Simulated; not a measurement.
Isoelectronic series with 19 electrons, all held in the configuration [Ar] 3d1, which need not be the ground one along the series. All-electron calculation, scalar-relativistic Kohn-Sham, PBE, spin-polarised, spherical densities, finite nucleus; open shells are filled with parallel spins first (spin-orbit coupling, left out, can overturn this in heavy ions); Fermi nuclear charge, rms radius of each element as measured or else 0.836 A^(1/3) + 0.57 fm. Program: a radial shooting solver on a logarithmic mesh with Libxc functionals. Total energies (hartree) and mean radii <r> (bohr) (* marks an orbital that is empty in some or all of the ions):

ion,E (hartree),4s down*,4s up*,3d down*,3d up,3p down,3p up,3s down
Tm50+,-11222.0013,0.3922,0.3920,0.1797,0.1796,0.2030,0.2028,0.2068
Lu52+,-11963.3334,0.3777,0.3775,0.1735,0.1734,0.1959,0.1958,0.1993
Ta54+,-12733.1162,0.3641,0.3639,0.1677,0.1676,0.1893,0.1892,0.1922
Re56+,-13531.9191,0.3513,0.3511,0.1623,0.1621,0.1831,0.1830,0.1855
Ir58+,-14360.4791,0.3392,0.3390,0.1572,0.1570,0.1772,0.1771,0.1792
Au60+,-15219.5879,0.3278,0.3276,0.1524,0.1522,0.1717,0.1716,0.1732
Tl62+,-16110.0799,0.3170,0.3168,0.1478,0.1477,0.1664,0.1663,0.1675
Bi64+,-17032.8542,0.3067,0.3066,0.1435,0.1434,0.1615,0.1614,0.1620
At66+,-17988.9553,0.2969,0.2968,0.1395,0.1394,0.1568,0.1567,0.1568
Fr68+,-18979.0283,0.2877,0.2875,0.1356,0.1355,0.1523,0.1522,0.1519

Cost: 10 timed runs behind this needed 0.11 to 0.12 s of wall time each (median 0.12 s), on one thread (processor not recorded).
